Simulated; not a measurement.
Trend from Rf to Hs: ionisation energy by Delta-SCF between NIST ground configurations, and size. Calculated with a radial shooting solver on a logarithmic mesh with Libxc functionals: scalar-relativistic Kohn-Sham, PBE, spin-polarised, spherical densities, finite nucleus; open shells are filled with parallel spins first (spin-orbit coupling, left out, can overturn this in heavy ions); Fermi nuclear charge, rms radius of each element as measured or else 0.836 A^(1/3) + 0.57 fm.

species      configuration  IE (eV)  NIST (eV)       kind  r at 0.001 e/bohr^3 (bohr)
Rf       [Rn] 5f14 6d2 7s2    5.936       6.02     theory                        4.97
Db       [Rn] 5f14 6d3 7s2    7.173        6.8     theory                        4.88
Sg       [Rn] 5f14 6d4 7s2    8.352        7.8  semi-emp.                        4.79
Bh       [Rn] 5f14 6d5 7s2    9.492        7.7  semi-emp.                        4.69
Hs       [Rn] 5f14 6d6 7s2    7.953        7.6  semi-emp.                        4.62

Reference values: NIST Atomic Spectra Database (exp. = measured, semi-emp. = semi-empirical, theory = theoretical value adopted there). Open shells are spherical and high-spin; term and fine-structure splittings are not resolved. Spin-orbit splitting is averaged out at the scalar-relativistic level.

Timing: 10 timed runs behind this took 0.45 to 0.51 s of wall time each (median 0.48 s), on one thread (processor not recorded).
